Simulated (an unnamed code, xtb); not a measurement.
## C3H3BClNS: 6 structures ranked

6 gas-phase structures of C3H3BClNS, from a drawn sample of its isomers (lower ones may exist). Each was relaxed with GFN2-xTB:

A. `Bc1nc(Cl)cs1`, a singlet
B. `Bc1scnc1Cl`, a singlet
C. `Bc1ncsc1Cl`, a singlet
D. `Bc1cnc(Cl)s1`, a singlet
E. `Bc1ncc(Cl)s1`, a singlet
F. `Bc1csc(Cl)n1`, a singlet

Task: Estimate their order in r2SCAN-D4/def2-SVP energy at these geometries, lowest first.

Result: Calculated order at r2SCAN-D4/def2-SVP: B (0.0), D (0.4), A (3.9), E (6.4), F (6.4), C (8.9) kcal/mol. Less than 1 kcal/mol parts B and D; E and F, so the order within those pairs means little.

Energies above the lowest of each column, in kcal/mol; the last columns are at PBE0-D3(BJ)/def2-SVP geometries:

```json
{"structure": "B", "GFN2-xTB": "0.0", "HF/STO-3G": "0.0", "r2SCAN-D4/def2-SVP": "0.0", "PBE0-D3(BJ)/def2-SVP": "0.0", "CCSD(T)/def2-SVP + ΔMP2/def2-TZVPP": "0.0"}
{"structure": "D", "GFN2-xTB": "1.4", "HF/STO-3G": "0.7", "r2SCAN-D4/def2-SVP": "0.4", "PBE0-D3(BJ)/def2-SVP": "0.6", "CCSD(T)/def2-SVP + ΔMP2/def2-TZVPP": "0.8"}
{"structure": "A", "GFN2-xTB": "2.0", "HF/STO-3G": "3.3", "r2SCAN-D4/def2-SVP": "3.9", "PBE0-D3(BJ)/def2-SVP": "4.2", "CCSD(T)/def2-SVP + ΔMP2/def2-TZVPP": "3.5"}
{"structure": "E", "GFN2-xTB": "3.9", "HF/STO-3G": "5.8", "r2SCAN-D4/def2-SVP": "6.4", "PBE0-D3(BJ)/def2-SVP": "6.8", "CCSD(T)/def2-SVP + ΔMP2/def2-TZVPP": "6.6"}
{"structure": "F", "GFN2-xTB": "3.8", "HF/STO-3G": "2.8", "r2SCAN-D4/def2-SVP": "6.4", "PBE0-D3(BJ)/def2-SVP": "6.3", "CCSD(T)/def2-SVP + ΔMP2/def2-TZVPP": "5.7"}
{"structure": "C", "GFN2-xTB": "4.5", "HF/STO-3G": "4.7", "r2SCAN-D4/def2-SVP": "8.9", "PBE0-D3(BJ)/def2-SVP": "8.8", "CCSD(T)/def2-SVP + ΔMP2/def2-TZVPP": "8.4"}
```

Every level run on B puts it lowest or level with the lowest. CCSD(T)/def2-SVP + ΔMP2/def2-TZVPP orders those it was run on as B (0.0), D (0.8), A (3.5), F (5.7), E (6.6), C (8.4) kcal/mol. Less than 1 kcal/mol parts B and D; F and E, so the order within those pairs means little. Flexible structures stand in one conformer each, not always the lowest. ΔMP2 is the change of the MP2 energy from the smaller to the larger basis.

Over these structures GFN2-xTB departs from r2SCAN-D4/def2-SVP by 1.5 kcal/mol on average once a common shift is removed. The r2SCAN-D4/def2-SVP energy: about 2.5 s on a shared host (unnamed code, xtb 6.7.1).

Hardware used for the timed runs behind this: 2 threads of Intel Xeon at 2.7 GHz. The machines were shared with other jobs. The unnamed code was a development build.
